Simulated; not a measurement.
One molecule, several partners

CS₂ beside different partners, each pair relaxed from a docking trial to one local arrangement, named by its closest contact against the van der Waals radii; a more strongly bound one may exist. Pairs that react, share a proton or have a doubtful reference are left out. Counterpoise interaction energies from the frozen fragments; negative means bound. Gas-phase electronic energies, without zero-point energy, by CCSD(T) at an estimated basis limit (MP2 extrapolated from triple and quadruple zeta, plus CCSD(T) − MP2 in triple zeta); the program, def2-TZVPPD and QZVPPD, frozen cores, on PBE0-D4/def2-TZVP structures. Extrapolation: Hartree–Fock as exp(−7.88 √X), correlation as X^−2.97.

```tsv
partner	closest contact, atom of CS₂ first (Å)	Hartree–Fock limit (kcal/mol)	interaction energy (kcal/mol)
C₄H₁₂N⁺ (SMILES C[N+](C)(C)C)	C···H 2.87	-0.18	-4.60
BCl₃ (SMILES ClB(Cl)Cl)	S···B 3.59	1.86	-2.77
K⁺	C···K 3.77	-4.25	?
C₃H₉N (SMILES CN(C)C)	S···N 3.13	0.19	-2.75
H₂	C···H 3.32	0.34	-0.49
HF	S···H 2.39	-0.03	-1.98
```

(1) What is the interaction energy with K⁺? (Judge from chemistry; the value comes from the calculation.)

The T1 diagnostic stays at or below 0.020. The outer cores of K are correlated in sets not built for that, so values that involve them are less sure.

For scale, one of the runs: CCSD(T)/def2-TZVPPD, 528 basis functions (an equivalent command: `dft run in.yaml --threads 4 --backend cuda`). The run took 42 s on 4 CPU threads and a share of one NVIDIA H100 (shared host), with 3.2 GiB of host memory at its peak.

Answers

(1) Computed: -5.34 kcal/mol. It counts from the two fragments frozen as in the pair.
